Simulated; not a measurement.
Values are calculated unless marked as measured or tabulated.
Se2+, 32 electrons, occupied as [Ar] 3d10 4s1.5 4p2 5p0.5 (fractional occupations, a model configuration).

Level of theory: Dirac Kohn-Sham, AM05, spin-unpolarised, spherical densities, finite nucleus; open shells fill j = l - 1/2 first; Fermi nuclear charge, rms radius 4.14 fm (a radial shooting solver on a logarithmic mesh with Libxc functionals).

Energy parts (eV):
| part | energy |
|---|---|
| total | -65999.031 |
| kinetic | 67564.436 |
| electron-nucleus | -158618.076 |
| Hartree | 27341.978 |
| exchange-correlation | -2287.369 |

Orbitals (lengths in bohr, moments of r in powers of bohr; <r^-3> diverges for s and p1/2; r(90%) holds 90 % of the orbital's charge):
1s1/2: occ. 2; eigenvalue (eV) -12508.19; <1/r> 34.52; <r^2> 0.002622; r(90%) 0.0789; small-component weight 1.51e-02
2s1/2: occ. 2; eigenvalue (eV) -1631.105; <1/r> 7.675; <r^2> 0.04532; r(90%) 0.303; small-component weight 2.97e-03
2p1/2: occ. 2; eigenvalue (eV) -1466.915; <1/r> 7.645; <r^2> 0.03492; r(90%) 0.276; small-component weight 2.97e-03
2p3/2: occ. 4; eigenvalue (eV) -1425.249; <1/r> 7.409; <r^-3> 1175; <r^2> 0.03638; r(90%) 0.281; small-component weight 2.90e-03
3s1/2: occ. 2; eigenvalue (eV) -239.5083; <1/r> 2.498; <r^2> 0.3802; r(90%) 0.857; small-component weight 7.05e-04
3p1/2: occ. 2; eigenvalue (eV) -183.3473; <1/r> 2.379; <r^2> 0.3983; r(90%) 0.892; small-component weight 6.55e-04
3p3/2: occ. 4; eigenvalue (eV) -177.4658; <1/r> 2.322; <r^-3> 167.3; <r^2> 0.4127; r(90%) 0.908; small-component weight 6.37e-04
3d3/2: occ. 4; eigenvalue (eV) -80.3976; <1/r> 2.047; <r^-3> 20.53; <r^2> 0.4869; r(90%) 1.04; small-component weight 5.16e-04
3d5/2: occ. 6; eigenvalue (eV) -79.4969; <1/r> 2.032; <r^-3> 19.88; <r^2> 0.4935; r(90%) 1.04; small-component weight 5.11e-04
4s1/2: occ. 1.5; eigenvalue (eV) -40.5790; <1/r> 0.7969; <r^2> 3.145; r(90%) 2.44; small-component weight 1.14e-04
4p1/2: occ. 2; eigenvalue (eV) -28.4437; <1/r> 0.6842; <r^2> 4.197; r(90%) 2.85; small-component weight 8.77e-05
4p3/2: occ. 0; eigenvalue (eV) -27.8861; <1/r> 0.6726; <r^-3> 15.99; <r^2> 4.323; r(90%) 2.89; small-component weight 8.56e-05
5s1/2: occ. 0; eigenvalue (eV) -12.7305; <1/r> 0.3194; <r^2> 18.71; r(90%) 5.84; small-component weight 2.69e-05
4d3/2: occ. 0; eigenvalue (eV) -12.4769; <1/r> 0.4312; <r^-3> 0.9881; <r^2> 10.51; r(90%) 4.63; small-component weight 3.98e-05
4d5/2: occ. 0; eigenvalue (eV) -12.4345; <1/r> 0.4295; <r^-3> 0.9643; <r^2> 10.59; r(90%) 4.64; small-component weight 3.96e-05
5p1/2: occ. 0.5; eigenvalue (eV) -9.8575; <1/r> 0.2714; <r^2> 25.76; r(90%) 6.83; small-component weight 2.06e-05
5p3/2: occ. 0; eigenvalue (eV) -9.7530; <1/r> 0.2686; <r^-3> 3.010; <r^2> 26.26; r(90%) 6.90; small-component weight 2.03e-05

The highest occupied level is 5p1/2 at -9.858 eV. The configuration is held as typed, so some empty levels lie below it. The density falls to 0.001 e/bohr^3 at r = 3.89 bohr.

The calculation behind this took 0.17 s of wall time on one thread (processor not recorded).
